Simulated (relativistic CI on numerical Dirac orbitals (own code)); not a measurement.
**Line list: Electric-dipole lines, Fl LXXXVIII**

Method of calculation: Dirac-Coulomb-Breit CI, orbitals from a KLI potential per configuration, model QED (radiative potential, 1s self-energy scaled to tabulated hydrogen-like ionisation energies up to Z = 110 and extrapolated), unscaled Slater integrals (own radial code, finite nucleus).

Configuration list (outside the closed core [Ne]): 3s2 3p6 3d9, 3s2 3p5 3d10, 3s 3p6 3d10, 3s2 3p6 3d8 4s, 3s2 3p6 3d8 4p, 3s2 3p6 3d8 4d, 3s2 3p4 3d10 4s, 3s2 3p5 3d9 4s, 3s2 3p6 3d8 4f, 3s2 3p6 3d7 4s2, 3s2 3p4 3d10 4p, 3s2 3p6 3d7 4s 4p, 3s2 3p5 3d9 4p, 3s2 3p4 3d10 4d, 3s2 3p6 3d7 4s 4d, 3s2 3p6 3d8 5s. Levels of other configurations are missing.

| λ vac (Å) | Lower | Upper | A (s⁻¹) | E lower (eV) | E upper (eV) |
| --- | --- | --- | --- | --- | --- |
| 1.9596 | 3s2 3p6 3d9 2D_5/2 [1] | 3s2 3p6 3d8 4f 2F°_7/2 [153] | 1.25e+15 | 0.00 | 6327.15 |
| 1.9647 | 3s2 3p6 3d9 2D_5/2 [1] | 3s2 3p6 3d8 4f 2F°_7/2 [151] | 1.19e+15 | 0.00 | 6310.60 |
| 1.9648 | 3s2 3p6 3d9 2D_5/2 [1] | 3s2 3p6 3d8 4f 2D°_5/2 [150] | 2.07e+15 | 0.00 | 6310.42 |
| 1.9716 | 3s2 3p6 3d9 2D_5/2 [1] | 3s2 3p6 3d8 4f 2D°_3/2 [149] | 6.32e+14 | 0.00 | 6288.36 |
| 1.9727 | 3s2 3p6 3d9 2D_5/2 [1] | 3s2 3p6 3d8 4f 2P°_3/2 [148] | 6.71e+14 | 0.00 | 6285.05 |
| 2.3207 | 3s2 3p6 3d9 2D_5/2 [1] | 3s2 3p5 3d9 4s 2D°_5/2 [40] | 2.54e+14 | 0.00 | 5342.45 |
| 2.3229 | 3s2 3p6 3d9 2D_3/2 [2] | 3s2 3p5 3d9 4s 2F°_5/2 [77] | 2.95e+14 | 517.67 | 5855.25 |
| 2.3379 | 3s2 3p6 3d9 2D_5/2 [1] | 3s2 3p5 3d9 4s 2F°_7/2 [36] | 2.30e+14 | 0.00 | 5303.18 |
| 8.8284 | 3s2 3p6 3d8 4p 4D°_7/2 [10] | 3s2 3p6 3d8 4d 4F_7/2 [65] | 2.83e+13 | 4320.90 | 5725.27 |
| 8.8374 | 3s2 3p6 3d8 4p 2G°_9/2 [11] | 3s2 3p6 3d8 4d 2G_9/2 [66] | 2.39e+13 | 4323.08 | 5726.03 |
| 8.8402 | 3s2 3p6 3d8 4p 4D°_7/2 [10] | 3s2 3p6 3d8 4d 4P_5/2 [64] | 4.52e+13 | 4320.90 | 5723.41 |
| 8.8448 | 3s2 3p6 3d8 4p 2F°_5/2 [13] | 3s2 3p6 3d8 4d 2G_7/2 [69] | 3.56e+13 | 4339.82 | 5741.59 |
| 8.8802 | 3s2 3p6 3d8 4p 2G°_9/2 [11] | 3s2 3p6 3d8 4d 2H_11/2 [63] | 3.76e+13 | 4323.08 | 5719.27 |
| 9.2994 | 3s2 3p6 3d8 4s 2F_7/2 [5] | 3s2 3p6 3d8 4p 2D°_5/2 [49] | 4.32e+13 | 4121.77 | 5455.02 |
| 9.3013 | 3s2 3p6 3d8 4s 4F_9/2 [4] | 3s2 3p6 3d8 4p 4F°_9/2 [47] | 2.21e+13 | 4115.33 | 5448.30 |
| 9.3178 | 3s2 3p6 3d8 4s 2F_7/2 [5] | 3s2 3p6 3d8 4p 2F°_7/2 [48] | 2.34e+13 | 4121.77 | 5452.39 |
| 9.3183 | 3s2 3p6 3d8 4s 2D_5/2 [6] | 3s2 3p6 3d8 4p 2F°_7/2 [51] | 2.93e+13 | 4133.98 | 5464.54 |
| 9.3524 | 3s2 3p6 3d8 4s 4F_7/2 [15] | 3s2 3p6 3d8 4p 4G°_9/2 [89] | 3.37e+13 | 4633.71 | 5959.41 |
| 9.3556 | 3s2 3p6 3d8 4s 4F_9/2 [4] | 3s2 3p6 3d8 4p 4G°_11/2 [46] | 3.36e+13 | 4115.33 | 5440.57 |
| 9.3748 | 3s2 3p6 3d8 4s 2G_9/2 [19] | 3s2 3p6 3d8 4p 2H°_11/2 [96] | 3.35e+13 | 4656.64 | 5979.17 |

Terms are leading LS components. Brackets give the number of a level in order of energy, since labels repeat. The list gives strong lines, with weight on those to low levels, without lines whose two gauges differ by over a factor of 2.5, among the lowest 200 of 933 levels, so that lines to higher ones, which can be the strongest, are missing. Levels whose partners in the same complex of configurations lie outside the list can be far off, and so can their lines. Rates are taken at the computed energies, electric ones in the length gauge.

At this charge energies of transitions that change n are usually good to better than 1 %, and those within a shell (Δn = 0) to a few per cent.

LS names give the leading component of a level, which can be under half, so a name can repeat, a term be missing and a line seem to break the LS rules.

The run behind this needed 1.1 s of wall time on one thread (processor not recorded).
